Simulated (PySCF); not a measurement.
Radon: highly charged ions in a basis for the neutral atom

Rn¹⁹⁺ [Kr] 4d10 4f14 5s2 5p5, Rn²⁰⁺ [Kr] 4d10 4f14 5s2 5p4. Calculation: PySCF 2.14, in cc-pVTZ-PP with ECP60MDF (5s4p3d1f, 39 functions); a scalar-relativistic core potential. No spin-orbit coupling, so a gap to NIST mixes the basis error with missing relativistic terms.

Changed run: basis of the neutral atom used for a highly charged ion. This setting is unsound on purpose.

| species | method | sound run (hartree) | changed run (hartree) | converged |
| --- | --- | --- | --- | --- |
| Rn¹⁹⁺ | UHF | not run | -160.32494 | yes |
| Rn¹⁹⁺ | M06-2X | not run | -160.58321 | yes |
| Rn¹⁹⁺ | MN15 | not run | -160.51967 | yes |
| Rn²⁰⁺ | UHF | not run | -141.47102 | yes |
| Rn²⁰⁺ | M06-2X | not run | -141.68288 | yes |
| Rn²⁰⁺ | MN15 | not run | -141.63958 | yes |

Ionisation energy of Rn¹⁹⁺:

```tsv
method	changed run (eV)	NIST (eV)
UHF	513.04	520 ± 30
M06-2X	514.30	520 ± 30
MN15	513.75	520 ± 30
```

The contracted functions were made for the neutral atom and can be too rigid for a highly charged ion.

Cost: 16 of the runs behind this (PySCF) took 0.01 to 1.6 s of wall time each (median 0.59 s), on one thread of Arm Neoverse V1. The hosts were shared, so the times are rough. Work shared with other runs, such as the integrals, isn't counted.
